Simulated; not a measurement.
Q: Species: Am I. Configuration: [Rn] 5f7 7s1.5 7p0.5 (fractional occupations, a model configuration). Method: scalar-relativistic Kohn-Sham, r2SCAN, spin-polarised, spherical densities, finite nucleus; open shells are filled with parallel spins first (spin-orbit coupling, left out, can overturn this in heavy ions); meta-GGA in the generalised Kohn-Sham scheme; Fermi nuclear charge, rms radius 5.9048 fm; computed with a radial shooting solver on a logarithmic mesh with Libxc functionals. Some entries of the table are withheld. Estimate them.

orbital,occ.,eigenvalue (eV),r(max) (bohr),<r> (bohr)
1s up,1,-125538.0,0.007661,0.01301
1s down,1,-125538.0,0.007661,0.01301
2s down,1,-23802.29,0.04594,0.05458
2s up,1,-23802.27,0.04594,0.05458
2p down,3,-19555.42,0.03961,0.05131
2p up,3,-19555.42,0.03961,0.05131
3s up,1,-6087.038,0.1302,0.1408
3s down,1,-6085.999,0.1302,0.1408
3p up,3,-4913.192,0.1338,0.1458
3p down,3,-4912.104,0.1338,0.1458
3d up,5,-3939.379,0.1097,0.1329
3d down,5,-3938.555,0.1096,0.1329
4s up,1,-1587.890,0.2896,0.3039
4s down,1,-1587.398,0.2896,0.3040
4p up,3,-1203.541,0.3107,0.3284
4p down,3,-1203.225,0.3108,0.3285
4d up,5,-831.4102,0.3136,0.3403
4d down,5,-831.0169,0.3137,0.3404
4f up,7,-444.2179,0.2713,0.3340
4f down,7,-443.3614,0.2715,0.3339
5s up,1,-358.4720,0.5989,0.6296
5s down,1,-355.5165,0.5971,0.6269
5p up,3,-238.8741,0.6662,0.7094
5p down,3,-234.6879,0.6636,0.7058
5d up,5,-115.6796,0.7482,0.8270
5d down,5,-110.4260,0.7447,0.8231
6s up,1,(1),1.268,1.386
6s down,1,(2),1.278,1.413
6p up,3,-25.4873,1.522,(3)
6p down,3,-22.3380,1.546,(4)
7s up,1,-4.8050,3.436,4.072
5f up,7,-4.7714,0.9559,1.321
7s down,0.5,-3.5034,3.721,4.372
7p up,0.5,-1.5540,4.856,5.815
7p down,0,-0.5646,4.924,5.821

A: 
(1) 6s up eigenvalue (eV): -54.2015
(2) 6s down eigenvalue (eV): -49.6371
(3) 6p up <r> (bohr): 1.726
(4) 6p down <r> (bohr): 1.775

The run behind this needed 0.68 s (wall time) on one thread (processor not recorded).
